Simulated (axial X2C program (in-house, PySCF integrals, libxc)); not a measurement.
**Worked dissociation energy of NhCl: CCSD, 2c**

Calculated with an in-house all-electron X2C program for linear molecules (integrals from PySCF). Two-component (2c) means X2C with spin–orbit coupling and atomic mean-field two-electron Coulomb and Gaunt terms. Basis: Nh dyall-cv3z [14s16p11d8f1g], Cl dyall-av3z [9s8p3d2f] (cores contracted in-house); Gaussian nuclei, density fitting, unrestricted open shells. Masses: Nh 286 u (mass number), Cl 34.969 u.

Molecular state: Ω = 0 (closed shell).

Correlated methods: 20 electrons correlated (number of frozen shells: Nh 6 s, 5 p, 3 d, 2 f; Cl 2 s, 1 p), 248 virtual spin orbitals or spinors in MP2, 110 natural virtuals in coupled cluster.

```
E(Nh) (2M_J = 1) : -48420.888485 hartree
E(Cl) (2M_J = 1) : -461.016206 hartree
E(NhCl) at Re    : -48881.989481 hartree
ωe               : 263.7 cm⁻¹
ωexe             : 0.77 cm⁻¹
```

(1) Work out De and D0.

The state is one determinant whose occupation by symmetry is held fixed; it was picked as the lowest of a PBE0 search that is not exhaustive. Closed shells are restricted here (equal orbitals for both partners); the stretched side of such a curve lies too high. De is counted from the lowest determinant-based energies of the atoms at the same level, without counterpoise correction. CCSD ran in a truncated set of natural virtual spinors with an MP2 remainder; without triples it tends to underbind.

Each atomic determinant is the lowest at this level and need not be a pure J level. Totals compare only within one Hamiltonian and basis.

Answers

(1) De = -48420.888485 + (-461.016206) − (-48881.989481) = 0.08479 hartree = 2.307 eV. The zero-point energy is ωe/2 − ωexe/4 = 132 cm⁻¹ = 0.016 eV, so D0 = 2.291 eV.

Timing: a run of the calculation behind this (2 atoms in its input) took 4 min of wall time on one thread of Intel Xeon at 2.3 GHz. The host was shared with other jobs, which can slow a run.
